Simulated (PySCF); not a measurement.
Electrostatic solvation of a mixed set.

Level: CAM-B3LYP/def2-SVPD in PySCF, non-relativistic, each on one gas-phase PBE0-D3(BJ)/def2-SVP geometry that isn't relaxed in the solvent. The solvent is an IEF-PCM continuum (Bondi radii, 1.10 Å for H, scaled by 1.2). Specific hydrogen bonds and non-electrostatic terms are outside this model. Spin–orbit coupling is left out although an atom past zinc is present.

Task: Order them by E(solvent) − E(gas) in cyclohexane (ε = 2.017), most negative first (kcal/mol).
A. `[CH2:1]=[CH:2]/[CH:3]=[CH:4]/[CH:5]=[CH:6]/[O:7][CH:8]=[O:9]` with C1–C2–C3–C4 180°, C3–C4–C5–C6 180°, C5–C6–O7–C8 180°, C6–O7–C8–O9 0°
B. `[F:1][CH2:2][c:3]1[cH:4][cH:5][c:6]([Cl:7])[o:8]1` with F1–C2–C3–C4 -100°
C. `[O:1]=[C:2]([OH:3])[OH:4]` with O1–C2–O3–H 0°, O1–C2–O4–H 0°
D. `[CH3:1]/[CH:2]=[CH:3]/[Se:4][CH3:5]` with C2–C3–Se4–C5 0°
E. `[CH3:1][CH2:2][C:3]([CH3:4])=[Se:5]` with C1–C2–C3–C4 83°

Result: C (-3.7), A (-2.4), B (-1.8), E (-1.5), D (-1.3).

```
          SMILES  charge  ΔE (kcal/mol)  polarisation term (kcal/mol)  HOMO shift (eV)  dipole gas (D)  dipole solvent (D)  atoms  lowest singlet, gas (eV)  lowest singlet, solvent (eV)
         O=C(O)O       0           -3.7                          -3.9            -0.01            0.27                0.31      6                      7.09                          7.13
C=C/C=C/C=C/OC=O       0           -2.4                          -2.6            +0.06            1.68                1.85     17                      4.60                          4.36
   FCc1ccc(Cl)o1       0           -1.8                          -1.9            +0.06            2.59                2.90     12                      5.77                          5.68
     CCC(C)=[Se]       0           -1.5                          -1.7            -0.06            2.95                3.49     13                      2.18                          2.24
     C/C=C/[Se]C       0           -1.3                          -1.3            -0.01            1.42                1.65     13                      4.68                          4.71
```

The polarisation term is half the interaction of the solute with the induced surface charges. Singlets are vertical TDDFT energies (frozen core, non-equilibrium response), the lowest in each medium.

Cost: 10 timed runs behind this (TDDFT CAM-B3LYP/def2-SVPD; inputs of 6 to 17 atoms) needed 6.8 s to 3.3 min of wall time each (median 49 s), on one thread of various Arm Neoverse and Intel Xeon processors (where recorded). Some hosts were shared with other jobs, which can slow a run.
